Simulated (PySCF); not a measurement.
Two species compared at the same levels of theory.

First species: C3H4F2.
Z-matrix (Å and degrees, PBE0-D3(BJ)/def2-SVP geometry), rows numbered from 1:
```
C 
C   1  1.4822
F   2  1.3351  1  114.51
C   2  1.3335  1  125.77  3   179.79
F   4  1.3286  2  122.37  1  -179.88
H   1  1.1018  2  110.52  3    59.55
H   1  1.1019  2  110.41  3   -59.17
H   1  1.0980  2  111.18  3  -179.70
H   4  1.0917  2  122.81  1     0.40
```

Second species: C4H9GeNSi.
SMILES: `C/N=C/[SiH2]C#[C][GeH3]`

Levels: CAM-B3LYP/def2-SVPD for dipole moment, HOMO energy, LUMO energy, HOMO–LUMO gap, static isotropic polarisability and electronic spatial extent ⟨r²⟩ about the centre of nuclear charge; TDDFT CAM-B3LYP/def2-SVPD for lowest singlet excitation; PBE0-D3(BJ)/def2-SVP for rotational constant A and rotational constant C. Geometries: PBE0-D3(BJ)/def2-SVP. All species are isolated and taken at one optimised geometry, non-relativistic unless stated. Electronic properties by PySCF.

The conformers computed, where there is a choice (atom-mapped SMILES and torsion angles):
- `[CH3:1]/[N:2]=[CH:3]/[SiH2:4][C:5]#[C:6][GeH3:7]`: N2–C3–Si4–C5 131°

**Question.** Which of the two has the higher ⟨r²⟩, and by how much?

**Answer.** The second: 3062 bohr² against 424 bohr², a difference of 2638 bohr².

**Question.** Which of the two has the higher HOMO–LUMO gap, and by how much?

**Answer.** The first: 9.79 eV against 8.72 eV, a difference of 1.07 eV.

**Question.** Which of the two has the higher S1 energy, and by how much?

**Answer.** The first: 6.45 eV against 4.43 eV, a difference of 2.02 eV.

**Question.** Which of the two has the higher HOMO energy, and by how much?

**Answer.** The second: -8.58 eV against -8.63 eV, a difference of 0.05 eV.

**Question.** Which of the two has the higher static isotropic polarisability, and by how much?

**Answer.** The second: 118.4 au against 40.1 au, a difference of 78.3 au.

**Question.** Which of the two has the higher dipole moment, and by how much?

**Answer.** The first: 2.86 D against 1.70 D, a difference of 1.16 D.

**Question.** Which has the higher rotational constant C?

**Answer.** The first: 2.765 GHz against 0.326 GHz, a difference of 2.439 GHz.

**Question.** Which of the two has the higher rotational constant A, and by how much?

**Answer.** The first: 9.896 GHz against 3.858 GHz, a difference of 6.038 GHz.

On the first: The dipole matches unit charges of opposite sign 0.60 Å apart (1 e·Å = 4.8032 D). In wavenumbers S1 is 52000 cm⁻¹ (1 eV = 8065.54 cm⁻¹).

On the second: S1 lies 4.29 eV below the HOMO–LUMO gap; its leading configuration is HOMO→LUMO, weight 0.79. No computed singlet falls in the visible range (750 to 380 nm, 1.65 to 3.26 eV); S1 lies 1.17 eV above its blue end. Relativistic effects, spin–orbit coupling among them, are left out although an element past zinc is present.

Wall time of the runs with 9 to 16 atoms in the input: TDDFT CAM-B3LYP/def2-SVPD (2 runs), 19 to 65 s each; PBE0-D3(BJ)/def2-SVP geometry optimisation (2 runs), 16 to 83 s each. They ran on one thread of Arm Neoverse V1 (where recorded). This isn't a like-for-like benchmark. Some hosts were shared, so the times are rough.
